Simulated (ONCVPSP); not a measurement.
gallium: ONCV pseudisation with PBE, fully relativistic reference atom.

```
Element                 : gallium
Generator               : ONCVPSP 4.0.1
Type                    : optimised norm-conserving Vanderbilt (ONCV)
Functional              : PBE
Relativity              : fully relativistic
Frozen core             : [Ar] 3d10
Valence charge          : 3
Reference configuration : 4s2 4p1
Partial waves           : 4s: rc 1.85 bohr, ncon 4, nbas 7, qcut 3.7 1/bohr, 3 projectors, debl 1.9 Ha; 4p: rc 2.00 bohr, ncon 3, nbas 6, qcut 3.3 1/bohr, 3 projectors, debl 3.5 Ha
Local potential         : polynomial inside 1.35 bohr (lpopt 3, dvloc0 2 Ha)
Core correction         : Teter function, fcfact 4.25, rcfact 1.75
```

Open shells are filled in proportion to 2j + 1.

All-electron outer shells of the reference configuration (PBE, scalar-relativistic, ld1.x):

```tsv
shell	level (eV)	outermost node (bohr)	outermost maximum (bohr)
3p	-98.86	0.24	0.56
3d	-19.15	–	0.53
4s	-8.95	0.81	1.90
4p	-2.58	0.87	2.53
```

(1) Estimate the cutoffs (Ha) at which the residual kinetic energy of the hardest occupied pseudo-wave falls to 1 and 0.1 mHa per electron.

(2) Does the potential have ghost states?

(3) Which valence shell sets the plane-wave cutoff?

Results:

(1) 7.5 Ha and 28 Ha. The cutoffs count occupied waves only; projector 3 of the p channel, the hardest unoccupied one, needs 49 Ha at the loose tolerance.

(2) No bound ghost flagged; GHOST(+) flagged for s at 174.1 eV.

(3) 4s: 8 Ha for 1 mHa per electron, against 3 Ha for 4p.

Its largest configuration-test error is -100 meV (4s2 4p0). 1 of 4 tests not solved or not reliable.

Time and hardware: the ONCVPSP run behind this took 4.7 s on one thread (processor not recorded).
